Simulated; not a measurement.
Ideal-gas functions of `N[CH2][Al]([Cl])[I]` at 600 K and 1 bar, from a frequency run at PBE0-D4/def2-TZVP.

Molar mass 219.39 g/mol, point group Cs (symmetry number 1), electronic degeneracy 1, moments of inertia 300.579, 518.266, 813.205 u Å². Harmonic wavenumbers (cm⁻¹, unscaled): 44, 75, 108, 123, 202, 274, 302, 547, 612, 638, 864, 1058, 1087, 1217, 1373, 1430, 1663, 3035, 3075, 3530, 3608.

Use S(trans) = R[1.5 ln M + 2.5 ln T − 1.1517]; rotational temperatures θ = 24.2544 K / I; S(rot) = R[ln(√π/σ · √(T³/θAθBθC)) + 1.5]; for each mode x = 1.438777 ν̃/T, S = R[x/(eˣ − 1) − ln(1 − e⁻ˣ)] and H = RT x/(eˣ − 1); 1 cm⁻¹ = 0.0119627 kJ/mol; R = 8.31446 J/(mol·K).

**Question.** By hand: the entropy, in J/(mol·K).

**Answer.** Translation 190.6. Rotation: θ = 0.0807, 0.0468, 0.0298 K, giving 134.8. Vibration, mode by mode: 27.02, 22.59, 19.57, 18.50, 14.42, 11.95, 11.18, 6.63, 5.83, 5.55, 3.60, 2.50, 2.36, 1.85, 1.37, 1.23, 0.78, 0.05, 0.04, 0.02, 0.01, in all 157.1. Electronic 0.0. Sum 482.5 J/(mol·K).

**Question.** By hand: H − E and G − E in kJ/mol, counted from the electronic energy.

**Answer.** Zero-point energy ½ × 24865 × 0.0119627 = 148.7; thermal vibration 41.6; translation, rotation and pV give 4 RT = 20.0. H − E = 210.3 kJ/mol, and G − E = 210.3 − 600 × 482.5/1000 = -79.2 kJ/mol.

Vibration gives 33 % of the entropy, 87.7 J/(mol·K) of it from the modes under 150 cm⁻¹: soft modes count most, and the harmonic formula is weakest for them. The sum counts one conformer and one mirror image; others add a mixing term.

Wall-clock times of runs on this molecule (9 atoms): PBE0-D4/def2-TZVP relaxation, 28 s; PBE0-D4/def2-TZVP vibrational analysis, 1.8 min. They ran on 4 threads (processor not recorded). The program was a development build.
